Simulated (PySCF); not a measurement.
Work out the structure from these simulated measurements.

Formula: C2H11NSi2.

| Item | Value |
| --- | --- |
| NMR, other nuclei | isotropic shieldings of nuclei other than C and H, by class: 262 (1 N), 399 (1 Si), 433 (1 Si) ppm [GIAO PBE0/pcSseg-1] |
| Rotational structure | rotational constants A, B, C: 5.624, 1.414, 1.222 GHz [GFN2-xTB] |
| UV, strongest line | among the 8 lowest singlet transitions: S6 at 7.14 eV (174 nm, f = 0.040) [TDDFT CAM-B3LYP/def2-SVPD] |
| 1H NMR | chemical shifts (computed TMS as zero) by class: 4.84 (2 H), 3.84 (2 H), 2.85 (3 H), 0.20 (3 H), -0.78 (1 H) ppm [GIAO PBE0/pcSseg-1] |
| Triplet | lowest triplet excitation (Tamm–Dancoff): 5.32 eV [TDA CAM-B3LYP/def2-SVPD] |
| Dipole | 1.22 D [CAM-B3LYP/def2-SVPD] |
| UV, first state | lowest singlet excitation: 5.61 eV (221 nm, f = 0.003) [TDDFT CAM-B3LYP/def2-SVPD] |
| 13C NMR | chemical shifts (computed TMS as zero) by class: 35.9 (1 C), -10.0 (1 C) ppm [GIAO PBE0/pcSseg-1] |

The electronic properties come from PySCF, for the isolated species, density fitting. Levels stand in brackets. The structure is a single GFN2-xTB conformer in the gas phase; no vibrational or solvent corrections. NMR values are class means; diastereotopic atoms form classes of their own.

**Question.** Give a SMILES that accounts for the data.

**Answer.** Numbering: `[CH3:1][NH:2][SiH2:3][SiH2:4][CH3:5]`. Its formula, C2H11NSi2, gives 0 degrees of unsaturation, so no ring and no π bond. 2 carbons fall into 2 classes; from least to most shielded: N-methyl carbon [C1] (35.9 ppm), Si-methyl carbon [C5] (-10.0 ppm). Hydrogen classes from least to most shielded: 2 H on an SiH2 silicon, Si3 (4.84 ppm), 2 H on an SiH2 silicon, Si4 (3.84 ppm), 3 H on an N-methyl carbon, C1 (2.85 ppm, a mean of values up to 0.5 ppm apart in this geometry), 3 H on an Si-methyl carbon, C5 (0.20 ppm), 1 H on a silicon-bound nitrogen, N2 (-0.78 ppm). The other shieldings belong to: 262 ppm, silicon-bound nitrogen [N2]; 399 ppm, SiH2 silicon [Si3]; 433 ppm, SiH2 silicon [Si4]. The optimised geometry has point group C1 and is an asymmetric top. Structure: `CN[SiH2][SiH2]C`. Computed isomers that give other values at the same levels: `CC[SiH2]N[SiH3]` (13C chemical shifts (computed TMS as zero) by class: 9.1 (1 C), 9.0 (1 C) ppm); `C[SiH](C)[SiH2]N` (13C chemical shifts (computed TMS as zero) by class: -5.3 (2 C) ppm); `C[Si@@H](N)C[SiH3]` (13C chemical shifts (computed TMS as zero) by class: 0.6 (1 C), -6.8 (1 C) ppm). The assignments are read from this structure; whether some other isomer fits the data as well wasn't checked.

The values belong to the conformer `[CH3:1][NH:2][SiH2:3][SiH2:4][CH3:5]`: C1–N2–Si3–Si4 -179°, N2–Si3–Si4–C5 50°.

Wall-clock times with 16 atoms in the input: PBE0/pcSseg-1 NMR shielding (4 runs), 26 to 50 s each; TDDFT CAM-B3LYP/def2-SVPD, 35 s. They ran on one thread of various AMD EPYC, Arm Neoverse and Intel Xeon processors. This isn't a like-for-like benchmark. The hosts were shared with other jobs, which can slow a run.
